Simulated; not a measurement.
Results of a calculation; reference values are marked as such.
Fl, 114 electrons, occupied as [Rn] 5f14 6d10 7s2 7p1 7d1 (a chosen configuration; the ground configuration is not known). Code: a radial shooting solver on a logarithmic mesh with Libxc functionals. Model: Dirac Kohn-Sham, PBE, spin-unpolarised, spherical densities, point nucleus; open shells fill j = l - 1/2 first.

Normalised radial functions P(r) = r R(r) (large component), r in bohr:

r,5f7/2
0.002198,0.0000
0.003125,0.0000
0.00448,0.0000
0.00637,0.0001
0.00913,0.0004
0.01298,0.0014
0.01861,0.0051
0.02667,0.0168
0.03792,0.0502
0.05436,0.1369
0.07729,0.3129
0.1108,0.5844
0.1575,0.7818
0.2258,0.5659
0.3236,-0.2448
0.4601,-1.1227
0.6595,-1.3261
0.9378,-0.8539
1.344,-0.3183
1.911,-0.0691
2.74,-0.0072
3.927,-0.0003
5.583,0.0000
8.003,0.0000
11.38,0.0000
16.31,0.0000
23.19,0.0000
33.24,0.0000

5f7/2: eigenvalue -96.252 eV, 1 radial node at r = 0.296 bohr, <r> = 0.683 bohr, 90 % of the charge inside 1.02 bohr.

Time and hardware: the calculation behind this needed 0.26 s of wall time on one thread (processor not recorded).
